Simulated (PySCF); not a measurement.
The PySCF input:
```python
from pyscf import gto, scf

mol = gto.Mole()
mol.atom = '''
    B    -0.01665964    0.22066266    0.40640217
    F    -1.17616439   -0.61899512    0.19030536
    F     0.04332344    1.13683746   -0.71306201
    F     1.14209631   -0.64043271    0.29697767
'''
mol.basis = 'def2-tzvpd'
mol.charge = -1
mol.spin = 1
mol.verbose = 5
mol.build()

mf = scf.UHF(mol)
mf = mf.density_fit(auxbasis='def2-universal-jkfit')
mf.kernel()
```

**Question.** Predict the <S^2> from DF-HF/def2-TZVPD run with PySCF.

**Answer.** 0.752

**Question.** What total energy does DF-HF/def2-TZVPD give?

**Answer.** -323.2897 Eh

**Question.** What number of basis functions does DF-HF/def2-TZVPD give?

**Answer.** 157

**Question.** Predict the HOMO energy from DF-HF/def2-TZVPD.

**Answer.** -2.99 eV

**Question.** What Mulliken (on the basis functions themselves) charges in atom order does DF-HF/def2-TZVPD give?

**Answer.** B1 0.53, F2 -0.51, F3 -0.51, F4 -0.51

These values belong to the state on which the SCF converged, which isn't shown to be the lowest.
